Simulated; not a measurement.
Total energies of C₂₈H₃₄, a nanocrystal cut from hexagonal diamond from the program at ωB97M-V/def2-SVP, gas phase (1 Eh = 27.2114 eV = 2625.5 kJ/mol). The reference geometry is relaxed at PBE-D4/def2-SVP.

```xyz
62

C    -3.037    1.201    1.182
C    -3.355   -0.168    0.575
C    -1.781   -1.505    2.080
C    -2.142   -1.114    0.620
C    -1.766    1.805    0.561
C    -1.992    2.153   -0.941
C    -0.229    0.507    2.199
C    -0.377   -1.013    2.436
C    -0.553    0.841    0.694
C    -0.894   -0.483   -0.062
C    -1.032    1.360   -1.829
C    -1.155   -0.156   -1.580
C     0.659   -1.741    1.561
C     0.339   -1.450    0.050
C     0.068   -2.750   -0.728
C    -0.164   -0.933   -2.463
C    -0.294   -2.440   -2.203
C     1.193    0.945    2.579
C     0.683    1.481    0.010
C     0.405    1.786   -1.501
C     2.196    0.222    1.667
C     2.074   -1.285    1.943
C     1.907    0.542    0.152
C     1.548   -0.752   -0.618
C     1.428    1.050   -2.378
C     1.258   -0.456   -2.127
C     3.127    1.197   -0.515
C     2.851    1.493   -2.014
H    -3.890    1.898    1.036
H    -2.914    1.107    2.281
H    -4.208   -0.640    1.108
H    -3.693   -0.043   -0.476
H    -2.522   -1.084    2.792
H    -1.821   -2.607    2.211
H    -2.414   -2.028    0.050
H    -1.508    2.732    1.119
H    -3.042    1.942   -1.234
H    -1.837    3.238   -1.117
H    -0.952    1.039    2.853
H    -0.164   -1.232    3.506
H    -1.244    1.570   -2.901
H    -2.183   -0.480   -1.852
H     0.563   -2.834    1.740
H    -0.734   -3.333   -0.230
H     0.981   -3.380   -0.665
H    -0.383   -0.715   -3.531
H    -1.333   -2.760   -2.430
H     0.365   -2.998   -2.900
H     1.394    0.683    3.641
H     1.302    2.045    2.508
H     0.906    2.438    0.523
H     0.501    2.878   -1.681
H     3.226    0.560    1.909
H     2.252   -1.485    3.021
H     2.844   -1.861    1.392
H     2.413   -1.443   -0.563
H     1.223    1.273   -3.448
H     1.983   -1.011   -2.761
H     3.379    2.128    0.037
H     4.001    0.521   -0.397
H     2.965    2.576   -2.230
H     3.581    0.967   -2.663
```

```tsv
state	geometry	energy (Eh)
charge 0 singlet	reference	-1086.33875
charge 1 doublet	reference	-1086.02873
charge -1 doublet	reference	-1086.23482
free C atom (triplet)	–	-37.79948
free H atom (doublet)	–	-0.49171
```

Single mean-field runs in def2-SVP are fitted with def2-universal-jkfit.

Problem. Work out the vertical ionisation energy to the doublet.

Solution. E(charge 1 doublet) − E(charge 0 singlet) = -1086.02873 − (-1086.33875) = 0.31002 Eh = 8.44 eV. For comparison, −ε of the highest occupied level is 8.83 eV at this level, 0.39 eV more.

Problem. Work out the vertical electron affinity, to the doublet.

Solution. E(charge 0 singlet) − E(charge -1 doublet) = -1086.33875 − (-1086.23482) = -0.10393 Eh = -2.83 eV; negative, so the extra electron isn't bound. The basis lacks diffuse functions, which makes affinities too small.

Problem. Give the fundamental gap IE − EA, the Mulliken electronegativity (IE + EA)/2 and the hardness (IE − EA)/2.

Solution. From the values in Eh: IE − EA = 0.31002 − (-0.10393) = 0.41395 Eh = 11.26 eV; (IE + EA)/2 = 2.80 eV; (IE − EA)/2 = 5.63 eV. The HOMO–LUMO gap of the same run is 11.59 eV, 0.33 eV larger than the fundamental gap.

Problem. What is the binding energy per atom against free atoms?

Solution. Atoms: 28 × (-37.79948) + 34 × (-0.49171) = -1075.10358 Eh. Binding: -1075.10358 − (-1086.33875) = 11.23517 Eh = 305.72 eV, or 4.93 eV for each of 62 atoms (no zero-point energy, no counterpoise term).

At ωB97M-V/def2-SVP the highest occupied level of the charge -1 doublet lies above zero (up to 2.81 eV). By energy differences it is unbound by 2.83 eV (vertical, against the charge 0 singlet, at ωB97M-V/def2-SVP) and held by the finite basis.

Run times: 3 timed runs behind this (wB97M-V/def2-SVP single point; inputs of 62 atoms) took 17 to 37 s of wall time each, on one NVIDIA H100 GPU, with 2 threads of AMD EPYC 7R13. Launch command: `dft run in.yaml --threads 2 --pin off --events-out ev --progress --plain --max-ram 32768MiB --backend cuda --devices 0, --max-vram 18GiB`. The hosts and some GPUs were shared, so the times are rough. The program was a development build.
